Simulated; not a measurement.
Consider the redistribution: `[SeH][SiH2][SeH]` + `P[SiH2]CCl` → `P[SiH2][SeH]` + `ClC[SiH2][SeH]`.

Calculated with an electronic-structure code (gas phase, PBE0-D4/def2-TZVP geometries, no zero-point term in ΔE). CCSD(T)/CBS adds triple-zeta CCSD(T) − MP2 to the extrapolated MP2 energy (def2 sets, frozen cores). DFT in def2-TZVPP. B3LYP here is the variant with VWN-RPA as its local correlation; programs differ in this. For Se outer-core shells are correlated without core-valence functions, which leaves a few kJ/mol of doubt a bond. Scalar relativity is left out up to krypton. Each species was taken in one conformer, which may not be the lowest.

```csv
level,ΔE (kcal/mol),difference from CCSD(T)/CBS
PBE-D4,0.1,0.3
r2SCAN-D4,-0.1,0.1
B3LYP-D4,-0.1,0.1
ωB97M-V,-0.1,0.1
B2PLYP,-0.3,-0.1
r2SCAN,-0.2,0.0
PBE0,-0.2,0.0
HF/def2-TZVPP,-1.0,-0.8
MP2/def2-TZVPP,-0.2,0.0
SCS-MP2/def2-TZVPP,-0.3,-0.1
CCSD/def2-TZVPP,-0.4,-0.2
CCSD(T)/def2-TZVPP,-0.2,0.0
MP2/def2-QZVPP,-0.2,0.0
SCS-MP2/def2-QZVPP,-0.3,-0.1
HF/CBS(def2),-1.1,-0.9
MP2/CBS(def2),-0.1,0.1
CCSD(T)/CBS,-0.2,0
```

Largest T1 diagnostic among the species: 0.012.

In def2-TZVPP, CCSD(T) changes the Hartree–Fock value by +0.8 kcal/mol (the triples alone add +0.1 kcal/mol) and MP2 changes it by +0.8 kcal/mol.

CCSD(T)/CBS has its own doubt, a few kJ/mol and more with outer-core shells, so smaller differences from it don't rank the levels.

Wall-clock times of runs on species here (7 to 10 atoms): PBE-D4/def2-TZVPP single point (4 runs), 1.4 to 4.2 s each; r2SCAN-D4/def2-TZVPP single point (4 runs), 3.1 to 8 s each; MP2/def2-QZVPP single point (4 runs), 11 to 31 s each; PBE0-D4/def2-TZVP vibrational analysis (3 runs), 67 s to 3.4 min each. They ran on 2 to 4 threads of Arm Neoverse V1 or Arm Neoverse V2. The hosts were shared, and the program was a development build.
